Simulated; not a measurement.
The numbers below are computed, except where a source is named.
Pu, 94 electrons, occupied as [Rn] 5f6 7s2 (the NIST ground configuration).

Level of theory: scalar-relativistic Kohn-Sham, PBE, spin-unpolarised, spherical densities, finite nucleus; Fermi nuclear charge, rms radius 5.8948 fm (a radial shooting solver on a logarithmic mesh with Libxc functionals).

Energy parts (hartree):
total: -29549.1566
kinetic: 35017.5962
electron-nucleus: -75049.2077
Hartree: 10973.0336
exchange-correlation: -490.5786

Orbitals (lengths in bohr, moments of r in powers of bohr):
orbital  occ.  eigenvalue (hartree)       <r^4>
1s          2             -4489.830   1.747e-07
2s          2             -846.4959  0.00002367
2p          6             -698.4368  0.00002199
3s          2             -215.1870   0.0008333
3p          6             -174.2767    0.001009
3d         10             -139.8190   0.0007812
4s          2             -55.47563     0.01665
4p          6             -42.11505     0.02333
4d         10             -29.02941     0.02913
4f         14             -15.30813     0.03240
5s          2             -12.37280      0.2923
5p          6              -8.19673      0.4849
5d         10              -3.89562      0.9866
5f          6              -0.07311       23.58
6s          2              -1.79666       7.295
6p          6              -0.82306       19.48
7s          2              -0.14133       598.0

The highest occupied level is 5f at -1.989 eV. Summed over all electrons, <r^2> = 98.24 bohr^2, which gives a Langevin (diamagnetic) susceptibility term of -77.8 x 10^-6 cm^3/mol. The electron density at the nucleus is 8.026e+06 e/bohr^3 (large components only). The density falls to 0.001 e/bohr^3 at r = 5.23 bohr.

Timing: the calculation behind this took 3.6 s (wall time) on one thread (processor not recorded).
